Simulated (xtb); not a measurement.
xtb input (GFN2-xTB):

```bash
xtb mol.xyz --gfn 2 --sp --chrg 1 --uhf 3
```
mol.xyz:
```
2

Mo    -0.00000000    -0.00000000    -0.26259173
O      0.00000000     0.00000000     1.37860660
```

Output:

```
           -------------------------------------------------
          |                Calculation Setup                |
           -------------------------------------------------

           -------------------------------------------------
          |                 G F N 2 - x T B                 |
           -------------------------------------------------

        Reference                      10.1021/acs.jctc.8b01176
      * Hamiltonian:
        H0-scaling (s, p, d)           1.850000    2.230000    2.230000
        zeta-weighting                 0.500000
      * Dispersion:
        s8                             2.700000
        a1                             0.520000
        a2                             5.000000
        s9                             5.000000
      * Repulsion:
        kExp                           1.500000    1.000000
        rExp                           1.000000
      * Coulomb:
        alpha                          2.000000
        third order                    shell-resolved
        anisotropic                    true
        a3                             3.000000
        a5                             4.000000
        cn-shift                       1.200000
        cn-exp                         4.000000
        max-rad                        5.000000

          ...................................................
          :                      SETUP                      :
          :.................................................:
          :  # basis functions                  14          :
          :  # atomic orbitals                  13          :
          :  # shells                            5          :
          :  # electrons                        11          :
          :  max. iterations                   250          :
          :  Hamiltonian                  GFN2-xTB          :
          :  restarted?                      false          :
          :  GBSA solvation                  false          :
          :  PC potential                    false          :
          :  electronic temp.          300.0000000     K    :
          :  accuracy                    1.0000000          :
          :  -> integral cutoff          0.2500000E+02      :
          :  -> integral neglect         0.1000000E-07      :
          :  -> SCF convergence          0.1000000E-05 Eh   :
          :  -> wf. convergence          0.1000000E-03 e    :
          :  Broyden damping             0.4000000          :
          :  net charge                          1          :
          :  unpaired electrons                  3          :
          ...................................................

 iter      E             dE          RMSdq      gap      omega  full diag
   1     -4.2964742 -0.429647E+01  0.330E+01    1.59       0.0  T
   2     -4.5886688 -0.292195E+00  0.646E+01    1.48       1.0  T
   3     -4.9932986 -0.404630E+00  0.364E+01    0.99       1.0  T
   4     -5.4423139 -0.449015E+00  0.188E+01    0.81       1.0  T
   5     -5.1100688  0.332245E+00  0.392E+01    1.24       1.0  T
   6     -5.3907223 -0.280653E+00  0.291E+01    1.25       1.0  T
   7     -5.3965630 -0.584075E-02  0.279E+01    1.23       1.0  T
   8     -5.4476814 -0.511184E-01  0.343E+00    0.98       1.0  T
   9     -5.4312935  0.163879E-01  0.792E+00    0.96       1.0  T
  10     -5.4578410 -0.265475E-01  0.271E+00    0.95       1.0  T
  11     -5.4545406  0.330043E-02  0.280E+00    0.97       1.0  T
  12     -5.4580071 -0.346644E-02  0.108E+00    0.97       1.0  T
  13     -5.4585061 -0.499053E-03  0.507E-01    0.97       1.0  T
  14     -5.4586320 -0.125937E-03  0.811E-02    0.97       1.0  T
  15     -5.4586286  0.339672E-05  0.119E-01    0.97       1.0  T
  16     -5.4586330 -0.437273E-05  0.122E-02    0.97       5.8  T
  17     -5.4586330 -0.716694E-08  0.183E-03    0.97      38.6  T
  18     -5.4586330  0.881424E-08  0.404E-03    0.97      17.5  T
  19     -5.4586330 -0.884310E-08  0.156E-04    0.97     453.8  T
  20     -5.4586330 -0.279261E-10  0.333E-05    0.97    2120.4  T

   *** convergence criteria satisfied after 20 iterations ***

         #    Occupation            Energy/Eh            Energy/eV
      -------------------------------------------------------------
         1        2.0000           -0.9507595             -25.8715
         2        2.0000           -0.7805025             -21.2386
         3        2.0000           -0.7726938             -21.0261
         4        2.0000           -0.7726938             -21.0261
         5        1.0000           -0.7140109             -19.4292
         6        1.0000           -0.6469581             -17.6046
         7        1.0000           -0.6469581             -17.6046 (HOMO)
         8                         -0.6114605             -16.6387 (LUMO)
         9                         -0.6114605             -16.6387
        10                         -0.5765873             -15.6897
        11                         -0.4437865             -12.0760
        12                         -0.4437865             -12.0760
        13                         -0.0969175              -2.6373
      -------------------------------------------------------------
                  HL-Gap            0.0354975 Eh            0.9659 eV
             Fermi-level           -0.6861225 Eh          -18.6703 eV

 SCC (total)                   0 d,  0 h,  0 min,  0.001 sec
 SCC setup                      ...        0 min,  0.000 sec (  4.675%)
 Dispersion                     ...        0 min,  0.000 sec (  1.418%)
 classical contributions        ...        0 min,  0.000 sec (  0.598%)
 integral evaluation            ...        0 min,  0.000 sec ( 13.201%)
 iterations                     ...        0 min,  0.001 sec ( 66.120%)
 molecular gradient             ...        0 min,  0.000 sec ( 10.944%)
 printout                       ...        0 min,  0.000 sec (  2.559%)

         :::::::::::::::::::::::::::::::::::::::::::::::::::::
         ::                     SUMMARY                     ::
         :::::::::::::::::::::::::::::::::::::::::::::::::::::
         :: total energy              -5.433268503665 Eh    ::
         :: gradient norm              0.017059557612 Eh/a0 ::
         :: HOMO-LUMO gap              0.965936447539 eV    ::
         ::.................................................::
         :: SCC energy                -5.458633025462 Eh    ::
         :: -> isotropic ES            0.175079354671 Eh    ::
         :: -> anisotropic ES          0.003028628463 Eh    ::
         :: -> anisotropic XC          0.005747950829 Eh    ::
         :: -> dispersion             -0.000639469923 Eh    ::
         :: repulsion energy           0.025364521797 Eh    ::
         :: add. restraining           0.000000000000 Eh    ::
         :: total charge               1.000000000000 e     ::
         :::::::::::::::::::::::::::::::::::::::::::::::::::::

           -------------------------------------------------
          |                Property Printout                |
           -------------------------------------------------

    * Orbital Energies and Occupations

         #    Occupation            Energy/Eh            Energy/eV
      -------------------------------------------------------------
         1        2.0000           -0.9507595             -25.8715
         2        2.0000           -0.7805025             -21.2386
         3        2.0000           -0.7726938             -21.0261
         4        2.0000           -0.7726938             -21.0261
         5        1.0000           -0.7140109             -19.4292
         6        1.0000           -0.6469581             -17.6046
         7        1.0000           -0.6469581             -17.6046 (HOMO)
Note: The following floating-point exceptions are signalling: IEEE_UNDERFLOW_FLAG IEEE_DENORMAL
normal termination of xtb
         8                         -0.6114605             -16.6387 (LUMO)
         9                         -0.6114605             -16.6387
        10                         -0.5765873             -15.6897
        11                         -0.4437865             -12.0760
        12                         -0.4437865             -12.0760
        13                         -0.0969175              -2.6373
      -------------------------------------------------------------
                  HL-Gap            0.0354975 Eh            0.9659 eV
             Fermi-level           -0.6861225 Eh          -18.6703 eV

     #   Z          covCN         q      C6AA      α(0)
     1  42 Mo       0.804     1.188   691.479    71.276
     2   8 O        0.804    -0.188    17.898     5.671

 Mol. C6AA /au·bohr⁶  :        898.694062
 Mol. C8AA /au·bohr⁸  :      89109.392489
 Mol. α(0) /au        :         76.946623

Wiberg/Mayer (AO) data.
largest (>0.10) Wiberg bond orders for each atom

 ---------------------------------------------------------------------------
     #   Z sym  total        # sym  WBO       # sym  WBO       # sym  WBO
 ---------------------------------------------------------------------------
     1  42 Mo   2.680 --     2 O    2.680
     2   8 O    2.680 --     1 Mo   2.680
 ---------------------------------------------------------------------------

Topologies differ in total number of bonds
Writing topology from bond orders to xtbtopo.mol

molecular dipole:
                 x           y           z       tot (Debye)
 q only:        0.000       0.000      -1.081
   full:        0.000      -0.000      -2.329       5.920
molecular quadrupole (traceless):
                xx          xy          yy          xz          yz          zz
 q only:        0.493       0.000       0.493       0.000       0.000      -0.986
  q+dip:       -0.376       0.000      -0.376      -0.000       0.000       0.751
   full:       -0.478      -0.000      -0.478      -0.000       0.000       0.956

           -------------------------------------------------
          | TOTAL ENERGY               -5.433268503665 Eh   |
          | GRADIENT NORM               0.017059557612 Eh/α |
          | HOMO-LUMO GAP               0.965936447539 eV   |
           -------------------------------------------------

------------------------------------------------------------------------
------------------------------------------------------------------------
 total:
 SCF:
```
